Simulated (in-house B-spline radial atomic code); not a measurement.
# RPA and G0W0 on LDA VWN5: the lawrencium ion Lr³⁺

Configuration [Rn] 5f14, mean-field start LDA VWN5. Computed with an all-electron radial atomic-structure program (B-spline basis): all electrons, scalar-relativistic (spin-free one-electron X2C), finite nucleus, each spin shell either full or empty, empty states to l = 9 with an (l + 1/2)⁻⁴ tail; G0W0 by contour deformation at full frequency.

Without the two-electron picture change, the correlation of inner shells comes somewhat too large for so heavy an element.

Command:
```bash
python run_gw.py task.json out
```
Settings (radii: box in bohr, nucleus in fm):
```
Z                        103
electrons                100
configuration            [Rn] 5f14
hamiltonian              x2c
method                   lda,vwn
lmax                     9
rms_radius               5.94651
spin_polarised           False
box_radius               14.14
intervals                67
```

Time taken, with all properties: 4.3 s on 1 thread of Intel(R) Xeon(R) 6975P-C, with other jobs on the host.

Energies (hartree):

```csv
term,value
mean-field total,-37532.86246
Hartree-Fock functional on these orbitals,-37542.03703
direct second order,-11.459
second-order exchange,2.7393
SOSEX correction,2.5475
```

(1) What is the RPA correlation energy, and what remains with SOSEX?

Quasi-particle levels (eV):

```json
{"level": "5f", "occupied": "yes", "mean field": "-37.58", "Σx - vxc": "-9.93", "Σc": "?", "QP weight": "?", "G0W0": "?"}
{"level": "6p", "occupied": "yes", "mean field": "-56.22", "Σx - vxc": "-7.45", "Σc": "-0.45", "QP weight": "0.910", "G0W0": "-64.12"}
{"level": "7s", "occupied": "no", "mean field": "-25.470", "Σx - vxc": "5.34", "Σc": "-1.64", "QP weight": "0.975", "G0W0": "-21.770"}
```

G0W0 = mean field + (Σx - vxc) + Σc, with Σc (partial-wave tail included) taken at the quasi-particle energy. Only the outer levels were computed. Levels of low weight are left out.

(2) Where does G0W0 put 5f?

## Answers

(1) RPA gives -9.857 hartree (-2.68 eV per electron); RPA + SOSEX gives -7.3095, and the second-order doubles -8.7197 hartree (no singles). SOSEX takes back 26 % of the RPA value.

(2) At -45.93 eV, with Σc = 1.58 eV and a quasi-particle weight of 0.909. The tabulated removal energy is 43.6 ± 0.4 eV (NIST, semi-empirical); the calculation leaves out spin-orbit coupling, Breit and QED terms, and what these don't explain is the method's own error.
